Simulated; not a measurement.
A set of 12 reactions (hydrogenolysis), with CCSD(T)/CBS values in kJ/mol:

```json
{"reaction": "`[NH2][Ga]([NH2])[Br]` + H₂ → `[NH2][GaH][Br]` + NH₃", "ΔE": "13.6"}
{"reaction": "`C=[CH][Al]([CH3])[SiH3]` + H₂ → `C=[CH][AlH][CH3]` + SiH₄", "ΔE": "-11.2"}
{"reaction": "`CCCCCCCC#N` + H₂ → `CCCC#N` + `CCCC`", "ΔE": "-59.0"}
{"reaction": "`O=CC(O)[SiH3]` + H₂ → `O=CCO` + SiH₄", "ΔE": "-29.8"}
{"reaction": "`[F][Sn]([SiH3])([Cl])[Cl]` + H₂ → `[F][SnH]([SiH3])[Cl]` + HCl", "ΔE": "78.3"}
{"reaction": "`C=C[SiH2]O[SiH](F)F` + H₂ → `F[SiH2]F` + `C=C[SiH2]O`", "ΔE": "128.0"}
{"reaction": "`O[Si](O)(Cl)C[SiH2]Cl` + H₂ → `O[SiH](O)C[SiH2]Cl` + HCl", "ΔE": "94.4"}
{"reaction": "`C[SiH](C)[SnH3]` + H₂ → `C[SiH2]C` + `[SnH4]`", "ΔE": "11.5"}
{"reaction": "`C[O][Sn]([F])([F])[O]C` + H₂ → `C[O][SnH]([F])[O]C` + H–F", "ΔE": "19.4"}
{"reaction": "`[NH2][InH][Br]` + H₂ → `[Br][InH2]` + NH₃", "ΔE": "0.6"}
{"reaction": "`[SiH3][SbH][Cl]` + H₂ → `[Cl][SbH2]` + SiH₄", "ΔE": "16.4"}
{"reaction": "`CB1N=C1C` + H₂ → `CC1=NB1` + CH₄", "ΔE": "-16.9"}
```

Computed with an electronic-structure code on PBE0-D4/def2-TZVP structures; ΔE is electronic, products minus reactants. CCSD(T)/CBS adds triple-zeta CCSD(T) − MP2 to the extrapolated MP2 energy (def2 sets, frozen cores). This one scheme is used for every species. DFT in def2-TZVPP. B3LYP here is the variant with VWN-RPA as its local correlation; programs differ in this. def2 core potentials past Kr. For Br, Ga, In, Sb, Sn outer-core shells are correlated without core-valence functions, which leaves a few kJ/mol of doubt a bond. Scalar relativity is left out up to krypton. Each species was taken in one conformer, which may not be the lowest.

Q: Give the mean, mean absolute and largest difference (level minus CCSD(T)/CBS, kJ/mol) for: r2SCAN-D4, PBE0-D4, B3LYP-D4, B2PLYP, PBE, r2SCAN, HF/def2-TZVPP, CCSD/def2-TZVPP, CCSD(T)/def2-TZVPP, HF/def2-QZVPP, MP2/def2-QZVPP, SCS-MP2/def2-QZVPP, HF/CBS(def2), MP2/CBS(def2). (Best estimate.)

A: The calculation gave: 
```
             level   mean  mean absolute  largest
         r2SCAN-D4    1.4            4.3      8.9
           PBE0-D4   -2.8            4.9    -12.7
          B3LYP-D4   -2.5            3.4     -8.3
            B2PLYP   -6.9            7.3    -14.0
               PBE   -4.9            7.1    -19.8
            r2SCAN   -0.3            4.2      8.6
     HF/def2-TZVPP  -23.1           23.1    -40.7
   CCSD/def2-TZVPP   -9.1            9.1    -15.4
CCSD(T)/def2-TZVPP   -4.6            4.6     -9.9
     HF/def2-QZVPP  -22.5           22.5    -40.8
    MP2/def2-QZVPP    4.4            4.8      7.6
SCS-MP2/def2-QZVPP   -1.5            3.2     -9.4
      HF/CBS(def2)  -22.4           22.4    -40.9
     MP2/CBS(def2)    6.2            6.4     10.5
```

The largest T1 diagnostic in the set is 0.015, for `O=CC(O)[SiH3]` (customary mark 0.02).

CCSD(T)/CBS is a level of theory with its own doubt, and the functionals carry their triple-zeta basis error, so these figures describe this set and don't rank the functionals.

Wall-clock times of runs on species here (2 to 24 atoms): PBE0-D4/def2-TZVPP single point (33 runs), 0.05 to 16 s each on 2 to 5 threads, plus one NVIDIA H100 GPU for 7 of the runs; B3LYP-D4/def2-TZVPP single point (33 runs), 0.1 to 21 s each on 2 to 5 threads, plus one NVIDIA H100 GPU for 7 of the runs; CCSD(T)/def2-QZVPP single point (10 runs), 0.15 to 24 s each on 2 to 4 threads, plus one NVIDIA H100 GPU for one of the runs; MP2/def2-QZVPP single point (23 runs), 3.3 to 40 s each on 2 to 5 threads, plus one NVIDIA H100 GPU for 8 of the runs; PBE0-D4/def2-TZVP relaxation (33 runs), 0.15 s to 2.1 min each on 2 to 5 threads, plus one NVIDIA H100 GPU for 7 of the runs; PBE0-D4/def2-TZVP vibrational analysis (26 runs), 0.15 s to 4 min each on 2 to 4 threads, plus one NVIDIA H100 GPU for one of the runs. They ran on various AMD EPYC, Arm Neoverse and Intel Xeon processors (where recorded). Some hosts and some GPUs were shared with other jobs. The program was a development build.
